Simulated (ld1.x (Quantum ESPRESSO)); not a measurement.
# zinc PAW: all-electron and pseudo phase curves

- Element: zinc
- Generator: ld1.x (Quantum ESPRESSO) 7.5
- Type: PAW
- Functional: PBE
- Relativity: scalar-relativistic
- Frozen core: [Ar]
- Valence charge: 12
- Reference configuration: 3d10 4s1.75 4p0.25
- Partial waves: 4s (bound): rcut 1.40, rcutus 1.90 bohr; 4s channel at 4 Ry: rcut 1.40, rcutus 1.90 bohr; 4p (bound): rcut 2.10, rcutus 2.45 bohr; 4p channel at 1.25 Ry: rcut 2.10, rcutus 2.45 bohr; 3d (bound): rcut 1.15, rcutus 1.25 bohr; 3d channel at 0.35 Ry: rcut 1.15, rcutus 1.25 bohr
- Local potential: all-electron potential smoothed inside 1.70 bohr (lloc = -1)
- Core correction: Bessel-smoothed model core, default radius (core density twice the valence density)
- Augmentation charge: PSQ, inside the norm-conserving radii

The phase is arctan(r·u′/u) with u = r·R(r), unwrapped; energies in Ry, scanned from -3 to 5 Ry. A pole is an energy at which the radial function vanishes at the test radius. The pseudo phase is shifted by a multiple of π to meet the all-electron one at the reference energy, and phase errors are pseudo minus all-electron; the curves can meet again beyond the range given. Levels narrower than the energy grid can be missing from the lists of poles.

```
channel  radius (bohr)  reference energy (Ry)  poles, all-electron  poles, pseudo  unbroken range about the reference energy with phases within 0.05 rad  phase error 1 Ry above the reference energy (rad)
      s           2.67                  -0.47                 0.77           0.77                                                        the whole range                                             -0.000
      p           2.67                  -0.10                 1.81           1.81                                                              below 4.2                                             -0.000
      d           2.67                  -0.79          -0.73, 3.70    -0.73, 3.71                                                        the whole range                                             +0.000
```

Phases in the d channel:

```csv
E (Ry),all-electron,pseudo
-3.00,1.362,1.362
-2.76,1.354,1.354
-2.52,1.345,1.345
-2.28,1.333,1.333
-2.04,1.320,1.320
-1.80,1.304,1.304
-1.56,1.282,1.282
-1.32,1.249,1.249
-1.08,1.178,1.178
-0.84,0.158,0.157
-0.60,-1.766,-1.766
-0.36,-1.861,-1.861
-0.12,-1.920,-1.920
0.12,-1.981,-1.981
0.36,-2.058,-2.058
0.60,-2.167,-2.167
0.84,-2.338,-2.338
1.08,-2.631,-2.631
1.32,-3.112,-3.112
1.56,-3.666,-3.666
1.80,-4.055,-4.054
2.04,-4.280,-4.279
2.28,-4.415,-4.415
2.52,-4.505,-4.504
2.76,-4.568,-4.568
3.00,-4.616,-4.615
3.24,-4.654,-4.654
3.48,-4.686,-4.686
3.72,-4.715,-4.714
3.96,-4.740,-4.740
4.20,-4.765,-4.764
4.44,-4.790,-4.788
4.68,-4.815,-4.814
4.92,-4.843,-4.841
```

Time and hardware: the calculation behind this took 2.8 s of wall time on one thread (processor not recorded).
